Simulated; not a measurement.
Correlation energies from several functionals, in hartree. Species: Ba [Xe] 6s2; Kr [Kr]. Method: non-relativistic Kohn-Sham, exchange-only B88, spin-polarised, spherical densities, point nucleus; computed with a radial shooting solver on a logarithmic mesh with Libxc functionals. Every spin shell is full or empty, so the densities are truly spherical. Functionals are evaluated on that one density, not self-consistently.

functional       Ba       Kr
PW92        -5.3541  -3.2670
VWN5        -5.3766  -3.2816
Wigner      -2.9684  -1.9078
PBE         -3.0064  -1.7615
LYP         -2.8310  -1.7487
P86         -3.4203  -2.0040
PW91        -3.2466  -1.9091
AM05        -4.9931  -3.0188
OP (B88)    -2.7442  -1.6878
TPSS        -3.0091  -1.7651
B95         -3.6857  -2.1098

Run times: of two timed runs behind this, the shorter took 0.16 s of wall time and the longer 0.23 s, on one thread (processor not recorded).
